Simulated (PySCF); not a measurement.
## Dipole moment and polarisability of `C[C@]12[C@H]3[C@@H]4[C@@H]5[C@H]3[C@H]1[C@]5(C1CCC1)[C@@H]42`

C13H16.
Geometry (PBE0-D3(BJ)/def2-SVP, Å), atoms numbered from 1 in this order:
```
atom  x, y, z in Å
C1    -2.1544   -2.0894    0.9320
C2    -1.3944   -0.8949    0.4535
C3    -1.9645    0.5545    0.3175
C4    -0.6787    1.1238    0.9892
C5    -0.0102    1.2609   -0.4111
C6    -1.2939    0.6869   -1.0829
C7    -0.7241   -0.7568   -0.9505
C8     0.5653   -0.1865   -0.2772
C9     1.9590   -0.5936   -0.6133
C10    2.4177   -2.0320   -0.2811
C11    3.7843   -1.4582    0.1375
C12    3.1243   -0.0717    0.2582
C13   -0.1084   -0.3187    1.1279
H14   -3.0268   -2.2891    0.2881
H15   -2.5217   -1.9406    1.9608
H16   -1.5178   -2.9895    0.9269
H17   -2.9952    0.8465    0.5603
H18   -0.6611    1.8894    1.7758
H19    0.5611    2.1302   -0.7632
H20   -1.7769    1.0979   -1.9789
H21   -0.7381   -1.5282   -1.7329
H22    2.1548   -0.3717   -1.6778
H23    2.3901   -2.7819   -1.0859
H24    1.8632   -2.4298    0.5843
H25    4.5081   -1.4910   -0.6915
H26    4.2669   -1.8785    1.0327
H27    3.6837    0.8058   -0.0994
H28    2.7847    0.1273    1.2874
H29    0.3662   -0.7349    2.0278
```

Level: wB97X-D/def2-SVPD (PySCF), static field, nuclei fixed, core orbitals frozen in the response. The polarisability tensor in these axes (au):

```
x   145.63  -2.73  -1.34
y    -2.73 128.87  -1.37
z    -1.34  -1.37 117.77
```

Problem. Diagonalise the tensor; give its mean and Δα, where Δα² is half the sum of the squared differences of the eigenvalues.

Solution. Principal values 117.50, 128.65 and 146.10 au; mean 130.75 au = 19.38 Å³ = 21.56 × 10⁻⁴⁰ C²·m²/J; Δα = 24.97 au (19 % of the mean).

Problem. What is the dipole moment?

Solution. 0.10 D at this geometry.

Problem. Directions of the eigenvectors, and the extent of the frame along each?

Solution. Largest value along (0.99, -0.15, -0.04), where the nuclei span 7.82 Å; middle along (0.15, 0.98, -0.14), 5.56 Å; least along (0.06, 0.13, 0.99), 3.93 Å. The response follows the extents in order.

Problem. Sum over states: ᾱ = Σ f/ω², ω in Eh. What share falls to these 10 lowest TDDFT singlets (eV, f)? 7.29, 0.0063; 7.32, 0.0046; 7.46, 0.0155; 7.49, 0.0002; 7.52, 0.0002; 7.54, 0.0001; 7.57, 0.0032; 7.60, 0.0015; 7.62, 0.0075; 7.64, 0.0005.

Solution. They add up to 0.53 au, 0.4 % of the 130.75 au; the largest single term is 0.21 au, from the state at 7.46 eV. Terms in order: 0.09, 0.06, 0.21, 0.00, 0.00, 0.00, 0.04, 0.02, 0.09, 0.01 au. Higher excitations give the rest. The strengths listed sum to 0.040.

Problem. What molar refraction does this α imply?

Solution. Lorentz–Lorenz: R = (4π/3)N_A α = 2.5225 cm³/(mol·Å³) × 19.38 Å³ = 48.9 cm³/mol, in the limit of long wavelengths.

Geometry: PBE0-D3(BJ)/def2-SVP, one conformer, isolated molecule.

Note: wB97X-D ran without an empirical dispersion term, which enters the total energy and its gradient alone.

Cost: the TDDFT wB97X-D/def2-SVPD run behind this (29 atoms in its input) took 2.3 min (wall time) on 2 threads of Intel Xeon 6975P-C, with a peak memory of 2.6 GiB. The host was shared, so the time is rough.
